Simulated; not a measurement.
All-electron atom: Fm81+ in [Ar] 3d1. Calculated with a radial shooting solver on a logarithmic mesh with Libxc functionals: non-relativistic Kohn-Sham, PBE, spin-polarised, spherical densities, point nucleus; open shells are filled with parallel spins first (spin-orbit coupling, left out, can overturn this in heavy ions); relativity is left out, which matters for an element this heavy.

Unscreened Slater integrals over Kohn-Sham orbitals (hartree). They are taken over the spin-up orbitals.

F0(3d,3d): 7.6654
F2(3d,3d): 4.0087
F4(3d,3d): 2.6048
F0(3d,3p): 6.9336
F2(3d,3p): 3.2923
G1(3d,3p): 3.2809
G3(3d,3p): 2.2601
F0(3d,3s): 6.6606
G2(3d,3s): 2.2796
F0(3d,2p): 9.5779
F2(3d,2p): 3.1535
G1(3d,2p): 3.0740
G3(3d,2p): 1.7849
F0(3p,3p): 6.5156
F2(3p,3p): 3.2770
F0(3p,3s): 6.2909
G1(3p,3s): 3.9641
F0(3p,2p): 8.5664
F2(3p,2p): 2.2644
G0(3p,2p): 0.87790
G2(3p,2p): 0.98673
F0(3s,3s): 6.1120
F0(3s,2p): 8.0029
G1(3s,2p): 0.84311
F0(2p,2p): 17.272
F2(2p,2p): 8.3084

Derived for the open shells (J is the average intra-shell exchange parameter used in DFT+U). 3d: Racah B = F2/49 - 5 F4/441 = 0.05228 hartree, C = 35 F4/441 = 0.2067 hartree, C/B = 3.95, F4/F2 = 0.650, J = (F2 + F4)/14 = 0.4724 hartree.

Cost: the calculation behind this needed 0.08 s of wall time on one thread (processor not recorded).
